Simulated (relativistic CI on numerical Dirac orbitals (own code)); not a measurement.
Radial Dirac CI calculation of Pd4+: levels, rates and radial parameters.

Command:

```sh
python run_levels.py task.json out
```

Input:

```
atom Pd  Z=46  charge=4  electrons=42
nucleus A=106  rms_radius_fm=4.5318
hamiltonian dirac-coulomb  breit=on  qed=on  c_scale=1
orbitals kli  potential=per-configuration
slater_scale 0.85
correlation p86
mixing on
configurations
  [Kr] 4d6
  [Kr] 4d5 5s
  [Kr] 4d5 4f
  [Kr] 4d5 5p
  [Ar] 3d10 4s2 4p5 4d7
  [Kr] 4d4 5s2
  [Kr] 4d5 5d
  [Kr] 4d4 4f2
  [Kr] 4d5 6s
  [Kr] 4d5 6p
  [Kr] 4d4 5s 5p
  [Kr] 4d5 6d
  [Kr] 4d5 5f
  [Kr] 4d5 7s
  [Kr] 4d5 5g
  [Kr] 4d5 7p
  [Ar] 3d10 4s2 4p4 4d8
  [Kr] 4d5 7d
  [Kr] 4d4 5p2
  [Ar] 3d10 4s 4p6 4d7
end
```

Hardware: one thread of Neoverse-V2, on a shared host. Rates were computed among at most 200 levels.

(1) How large is the problem, and how long does it take?

## Answers

(1) 6271 determinants at the lowest M give 6271 levels; 193 SCF iterations in all; about 6.2 s of CPU and 0.3 GiB at the peak.
